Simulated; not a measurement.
The mendelevium ion Md22+, 79 electrons, occupied as [Xe] 4f14 5d10 6s1.

Method: scalar-relativistic Kohn-Sham, HCTH/407, spin-polarised, spherical densities, finite nucleus; open shells are filled with parallel spins first (spin-orbit coupling, left out, can overturn this in heavy ions); Fermi nuclear charge, rms radius 5.89 fm (estimated from 0.836 A^(1/3) + 0.57 fm); computed with a radial shooting solver on a logarithmic mesh with Libxc functionals.

Energy parts (Ry):
| part | energy |
|---|---|
| total | -70923.7077 |
| kinetic | 87193.5690 |
| electron-nucleus | -179888.7992 |
| Hartree | 22883.4606 |
| exchange-correlation | -1111.9380 |

Orbitals (lengths in bohr, moments of r in powers of bohr; <r^-3> diverges for s and p1/2; r(90%) holds 90 % of the orbital's charge):
orbital  occ.  eigenvalue (Ry)      <r^2>  r(90%)  <r^-3>      <r>
1s up       1        -10782.25  0.0001989  0.0221       -  0.01181
1s down     1        -10782.24  0.0001989  0.0221       -  0.01181
2s up       1        -2124.970   0.002932  0.0778       -  0.04952
2s down     1        -2124.961   0.002932  0.0778       -  0.04952
2p up       3        -1708.678   0.002774  0.0779   71430  0.04751
2p down     3        -1708.670   0.002774  0.0779   71430  0.04751
3s up       1        -581.3445    0.01882   0.188       -   0.1281
3s down     1        -581.3362    0.01882   0.188       -   0.1281
3p up       3        -468.1290    0.02103   0.201   18010   0.1345
3p down     3        -468.1207    0.02103   0.201   18010   0.1345
3d up       5        -383.7435    0.01766   0.190    1820   0.1230
3d down     5        -383.7355    0.01766   0.190    1820   0.1230
4s up       1        -183.8186    0.08479   0.392       -   0.2741
4s down     1        -183.8070    0.08478   0.392       -   0.2741
4p up       3        -146.8301     0.1016   0.431    5012   0.2992
4p down     3        -146.8167     0.1016   0.431    5012   0.2992
4d up       5        -114.6021     0.1092   0.454   471.8   0.3084
4d down     5        -114.5874     0.1092   0.454   471.9   0.3084
4f up       7        -82.34655     0.1016   0.453   110.0   0.2963
4f down     7        -82.33240     0.1016   0.453   110.0   0.2963
5s up       1        -70.47951     0.3300   0.762       -   0.5439
5s down     1        -70.45619     0.3297   0.762       -   0.5437
5p up       3        -58.00976     0.4119   0.854    1426   0.6070
5p down     3        -57.97679     0.4109   0.852    1429   0.6064
5d up       5        -46.13361     0.5039   0.952   124.1   0.6695
5d down     5        -46.07875     0.5023   0.950   124.6   0.6684
6s up       1        -35.47216      1.061    1.35       -   0.9784
6s down     0        -35.37702      1.072    1.36       -   0.9836

The highest occupied level is 6s up at -482.62 eV. The spin density at the nucleus is 6975 e/bohr^3 (1s 16, 2s 5, 3s 1, 4s -2, 5s -3, 6s 6958).

The calculation behind this took 0.5 s of wall time on one thread of Intel Xeon Platinum 8259CL. The host was shared with other jobs, which can slow a run.
